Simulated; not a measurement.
Values are calculated unless marked as measured or tabulated.
Question: The mean radii <r> (bohr) of the occupied orbitals of an atom or ion are listed with their occupations. Level of theory: Dirac Kohn-Sham, BLYP, spin-unpolarised, spherical densities, finite nucleus; Fermi nuclear charge, rms radius of each element as measured or else 0.836 A^(1/3) + 0.57 fm (a radial shooting solver on a logarithmic mesh with Libxc functionals).

| orbital | occ. | <r> |
|---|---|---|
| 1s1/2 | 2 | 0.01017 |
| 2s1/2 | 2 | 0.04172 |
| 2p1/2 | 2 | 0.03253 |
| 2p3/2 | 4 | 0.04556 |
| 3s1/2 | 2 | 0.1102 |
| 3p1/2 | 2 | 0.1020 |
| 3p3/2 | 4 | 0.1252 |
| 3d3/2 | 4 | 0.1068 |
| 3d5/2 | 6 | 0.1131 |
| 4s1/2 | 2 | 0.2359 |
| 4p1/2 | 2 | 0.2314 |
| 4p3/2 | 4 | 0.2733 |
| 4d3/2 | 4 | 0.2644 |
| 4d5/2 | 6 | 0.2756 |
| 4f5/2 | 6 | 0.2540 |
| 4f7/2 | 8 | 0.2592 |
| 5s1/2 | 2 | 0.4570 |
| 5p1/2 | 2 | 0.4624 |
| 5p3/2 | 4 | 0.5314 |
| 5d3/2 | 4 | 0.5481 |
| 5d5/2 | 6 | 0.5657 |

Name the element and its charge. Open shells, if any, fill j = l - 1/2 first.

Answer: Z = 110, darmstadtium, charge +32: Ds32+ in [Xe] 4f14 5d10. The 1s radius gives Z: for a bare nucleus <r> = (2 gamma + 1)/(2Z) with gamma = sqrt(1 - (Z/c)^2), 0.009967 bohr for Z = 110, and screening makes it slightly larger (0.01017 here). The occupations add up to 78, and the charge is Z minus that.

The calculation behind this needed 0.39 s of wall time on one thread (processor not recorded).
